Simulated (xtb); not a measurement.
hexafluoroethane (C$_{2}$F$_{6}$), singlet, geometry from GFN2-xTB.

The xtb input:
```
$ xtb mol.xyz --gfn 2 --alpb ether --json

# file mol.xyz
8

F      1.40411511    -0.28283952    -1.02131229
C      0.76712540    -0.06168844     0.12248110
F      1.24344065     1.05549696     0.65908857
F      1.02641252    -1.06809983     0.94881838
C     -0.76712540     0.06168844    -0.12248110
F     -1.02641252     1.06809983    -0.94881838
F     -1.24344065    -1.05549696    -0.65908857
F     -1.40411511     0.28283952     1.02131229
```

Task: Give the total energy at the level GFN2-xTB with ALPB(ether) (xtb).

Result: -32.6616 Eh

Task: Estimate the dipole moment that GFN2-xTB with ALPB(ether) returns for this input.

Result: 0.00 D
